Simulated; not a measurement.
Ag, charge +1, singlet (a state made from the parent by changing its charge) (core potentials on Ag).

Here is a job for the program.
Input:
```yaml
crystal:
  periodic: [false, false, false]
  atoms:
    - {symbol: Ag, position_ang: [0.00000000, 0.00000000, 0.00000000]}
basis:
  gaussian:
    orbitals: def2-TZVP
hamiltonian:
  xc: pbe0
total_charge: 1
```

Q: What does this run give for the total energy, number of basis functions?

A: 
```yaml
total_energy: -146.6845 Eh
number_of_basis_functions: 40
```
